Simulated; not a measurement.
Reactions of CH10N2Si2 (`C[SiH](N)[SiH2]N`).

Gas-phase electronic energies from the program, PBE0-D4/def2-TZVP geometries. CCSD(T)/CBS is the MP2 limit (def2-TZVPP, def2-QZVPP) plus CCSD(T) − MP2 in def2-TZVPP, frozen cores. This one scheme is used for every species. Functionals use def2-TZVPP. For Se outer-core shells are correlated without core-valence functions, which leaves a few kJ/mol of doubt a bond. Scalar relativity is left out up to krypton. Each species was taken in one conformer, which may not be the lowest.

| reaction | PBE0-D4 (kcal/mol) |
| --- | --- |
| `C[SiH](N)[SiH2]N` + `N[SiH](O)S` → `N[SiH2]S[SiH](N)O` + `C[SiH2]N` | -22.7 |
| `C[SiH](N)[SiH2]N` + H₂ → `C[SiH2]N` + `N[SiH3]` | -4.2 |
| `C[SiH](N)[SiH2]N` + CH₃OH → `COC` + `N[SiH2][SiH2]N` | 19.7 |
| `C[SiH](N)[SiH2]N` + `NCN` → `NCN[SiH2]N` + `C[SiH2]N` | -14.4 |
| `C[SiH](N)[SiH2]N` + `[SiH3][SeH]` → `N[SiH2][Se][SiH3]` + `C[SiH2]N` | -19.5 |
| `C[SiH](N)[SiH2]N` + `O[SiH3]` → `N[SiH2]O[SiH3]` + `C[SiH2]N` | -28.7 |
| `C[SiH](N)[SiH2]N` + H₂S → `C[SiH](N)S` + `N[SiH3]` | -17.1 |
| `C[SiH](N)[SiH2]N` + CH₃NH₂ → `CN[SiH](C)N` + `N[SiH3]` | -15.2 |
| `C[SiH](N)[SiH2]N` + `F[SiH2]C(F)[SiH3]` → `C[SiH](F)[SiH2]N` + `N[SiH2]C(F)[SiH3]` | -1.4 |
| `C[SiH](N)[SiH2]N` + `N[SiH](N)O` → `N[SiH2]N[SiH](N)O` + `C[SiH2]N` | -19.3 |

(1) Give the CCSD(T)/CBS values in the same order. (Best estimate.)

Largest T1 diagnostic: 0.012, for `F[SiH2]C(F)[SiH3]`.

Results:

(1) Computed: -23.9, -6.5, 20.2, -17.7, -21.5, -33.0, -19.0, -18.5, -1.1, -22.1 kcal/mol.

Wall-clock times of runs on species here (2 to 15 atoms): PBE0-D4/def2-TZVPP single point (24 runs), 0.05 to 15 s each on 2 to 4 threads, plus one NVIDIA H100 GPU for 3 of the runs; PBE0-D4/def2-TZVP vibrational analysis (15 runs), 0.15 s to 3.1 min each on 2 to 4 threads. They ran on various AMD EPYC, Arm Neoverse and Intel Xeon processors (where recorded). Some hosts and some GPUs were shared, so the times are rough. The program was a development build.
